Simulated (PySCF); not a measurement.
Compound: C3H10GeSSi.
Structure used (PBE0-D3(BJ)/def2-SVP), in Å, numbered top down from 1:
```
atom  x, y, z in Å
C1    -1.997    0.853   -2.070
C2    -0.900   -0.025   -1.562
S3     0.480   -0.280   -2.389
Si4   -1.165   -0.922    0.102
C5     0.463   -1.485    0.821
Ge6    1.615   -0.040    1.475
H7    -2.137    1.705   -1.381
H8    -2.956    0.307   -2.074
H9    -1.782    1.233   -3.079
H10   -1.890    0.006    1.030
H11   -2.084   -2.070   -0.188
H12    1.006   -2.029    0.031
H13    0.282   -2.183    1.655
H14    0.925    0.655    2.667
H15    1.869    1.004    0.375
H16    2.962   -0.617    1.949
```

Level: PBE0/pcSseg-1 in PySCF, non-relativistic, on one gas-phase PBE0-D3(BJ)/def2-SVP geometry that isn't relaxed in the solvent. The solvent is an IEF-PCM continuum (van der Waals radii × 1.2). The model holds no explicit solvent molecules, cavitation or dispersion. Spin–orbit coupling is left out although an atom past zinc is present.

| run | E − E(gas) (kcal/mol) | HOMO (eV) | HOMO–LUMO gap (eV) | dipole (D) |
| --- | --- | --- | --- | --- |
| gas | 0.00 | -6.38 | 3.93 | 1.75 |
| P | -2.18 | -6.43 | 4.01 | 2.55 |
| Q | -2.65 | -6.46 | 4.03 | 2.76 |

**Question.** The runs were made in acetonitrile and tetrahydrofuran. Which run belongs to which solvent?

**Answer.** P = tetrahydrofuran, Q = acetonitrile. The dielectric constants are 7.426 (tetrahydrofuran), 35.69 (acetonitrile), and the energy falls further as ε rises. In this model the ground state sees the solvent through ε alone.

**Question.** How constant is the ratio of the lowering to (ε − 1)/(2ε + 1)?

**Answer.** 
```csv
solvent,(ε − 1)/(2ε + 1),E − E(gas) (kcal/mol),ratio (kcal/mol),polarisation term (kcal/mol)
tetrahydrofuran,0.405,-2.18,-5.4,-2.62
acetonitrile,0.479,-2.65,-5.5,-3.32
```

The ratio changes by +3.0 % in size from tetrahydrofuran to acetonitrile. The polarisation term is half the interaction of the solute with the induced surface charges.

Run times: 3 timed runs behind this (PBE0/pcSseg-1 NMR shielding; inputs of 16 atoms) needed 30 to 49 s of wall time each, on one thread of Arm Neoverse V1. The hosts were shared with other jobs.
